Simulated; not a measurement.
Db I, 105 electrons, occupied as [Rn] 5f14 6d4 7s1 (not the ground configuration). Method: scalar-relativistic Kohn-Sham, PBE, spin-polarised, spherical densities, finite nucleus; open shells are filled with parallel spins first (spin-orbit coupling, left out, can overturn this in heavy ions); Fermi nuclear charge, rms radius 5.96 fm (estimated from 0.836 A^(1/3) + 0.57 fm); computed with a radial shooting solver on a logarithmic mesh with Libxc functionals.

Radial electron density D(r) = 4 pi r^2 rho(r):

```
   r/bohr * D(r) (the largest magnitude, 212, reaches the edge; | marks zero)
0.0006567 |      *
0.0008972 |          *
 0.001236 |              *
 0.001688 |                   *
 0.002325 |                          *
 0.003176 |                                *
 0.004373 |                                      *
 0.005975 |                                        *
 0.008228 |                                       *
  0.01124 |                                    *
  0.01548 |                                   *
  0.02115 |                                          *
  0.02912 |                                                     *
  0.03979 |                                                     *
  0.05479 |                                            *
  0.07485 |                                               *
   0.1031 |                                                      *
   0.1408 |                                         *
   0.1939 |                                     *
   0.2649 |                                       *
   0.3649 |                    *
   0.5025 |               *
   0.6865 |             *
   0.9453 |       *
    1.291 |   *
    1.779 | *
     2.43 |*
    3.346 *
    4.571 *
    6.295 *
      8.6 *
```

D(r) has 5 maxima, at r = 0.00632, 0.0347, 0.0990, 0.237, 0.544 bohr, and minima at 0.0138, 0.0613, 0.171, 0.464 bohr, inside which lie 1.80, 10.63, 30.26, 62.96 electrons.

Cost: the calculation behind this took 0.28 s on one thread (processor not recorded).
